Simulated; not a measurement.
Born–Oppenheimer molecular dynamics of C$_{2}$H$_{9}$BO (13 atoms, charge 0, multiplicity 1). It starts at the highest image of a converged band. Of that band: The profile has 2 maxima (images 6, 9) with wells between them (image 7): this band takes more than one step, which may be the mechanism or a detour left from its start path. Neighbouring images differ by up to 1.5 eV, so the band resolves the path poorly. A vibrational analysis at the climbing image gives one clearly imaginary mode, 1383i cm⁻¹: a first-order saddle point.

The calculation used RKS B3LYP-D4/6-31G* in the program.

```yaml
ensemble: NVE (velocity Verlet)
time_step: 0.5 fs
steps_asked: 200
starting_velocities_drawn_for: 300 K
seed: 2655
```

First frame:

```xyz
13
Properties=species:S:1:pos:R:3
B -0.003 0.342 -0.004
O 0.113 -0.168 1.528
H -0.761 -0.490 1.807
C 1.382 0.158 -0.748
H 1.533 -0.904 -0.986
H 1.413 0.709 -1.696
H 2.240 0.480 -0.145
C -1.386 -0.052 -0.680
H -2.268 0.164 -0.060
H -1.530 0.469 -1.634
H -1.398 -1.129 -0.905
H -0.094 1.650 0.414
H -0.030 1.052 1.243
```

Q: What does the run give?

A: All steps were run.

| Item | Value |
| --- | --- |
| steps done | 200 |
| time covered | 100 fs |
| mean temperature over the second half | 479 K |
| spread of the potential energy over the second half | 4.3 meV per atom |
| mean potential energy of the second half above the start | -19.5 meV per atom |

The conserved energy stayed within 0.23 meV per atom of its start (net change 0.11 meV per atom), so the integration is sound. The kinetic energy rose, since the run started high on the potential surface and went downhill. It ends in pieces (C2H7B + H2O), so much of that is their flight and rotation, not heat. A run of 0.1 ps of so small a system gives no equilibrium averages. The orbitals stay closed-shell, which can raise the energy where a bond breaks towards radicals; this wasn't checked here.

Q: What happens to the structure?

A: Between its relaxed ends the band would form B1–H12, O2–H13 and break H12–H13. These pairs go: B1–H12 1.38 → 1.23 Å, O2–H13 1.26 → 1.02 Å, H12–H13 1.02 → 3.57 Å. In the last frame they stand as after the step (other bonds may differ from the relaxed reactants and products). Also parted: B1–O2 1.62 → 3.66 Å, B1–H13 1.44 → 2.84 Å. It ends as C2H7B + H2O. Pairs count as bonded within 1.25 times the sum of covalent radii (0.12 Å more for H–H). Another seed would give other details.

Q: How do temperature and energy run in time?

A: 
```tsv
time (fs)	T (K)	potential energy less start (eV)	conserved less start (meV/atom)
0	300	0.000	0.00
3	154	0.210	0.17
6	112	0.269	0.12
9	213	0.125	0.15
12	468	-0.238	0.03
15	563	-0.373	0.15
18	614	-0.446	0.09
21	716	-0.592	0.00
24	649	-0.493	0.22
27	571	-0.384	0.05
30	553	-0.359	0.10
33	604	-0.430	0.15
36	572	-0.386	0.07
39	546	-0.349	0.08
42	594	-0.416	0.18
45	640	-0.484	0.02
48	537	-0.337	0.06
51	423	-0.171	0.22
54	498	-0.281	0.02
57	504	-0.289	0.09
60	493	-0.272	0.14
63	466	-0.235	0.07
66	500	-0.284	0.06
69	481	-0.255	0.18
72	499	-0.283	0.03
75	511	-0.298	0.08
78	515	-0.303	0.16
81	489	-0.268	0.01
84	394	-0.132	0.12
87	430	-0.182	0.16
90	492	-0.273	0.02
93	468	-0.238	0.07
96	423	-0.172	0.20
99	514	-0.305	-0.01
```

The run took 11 min on 1 thread of Arm Neoverse V1 (shared host), peak memory 0.15 GiB.
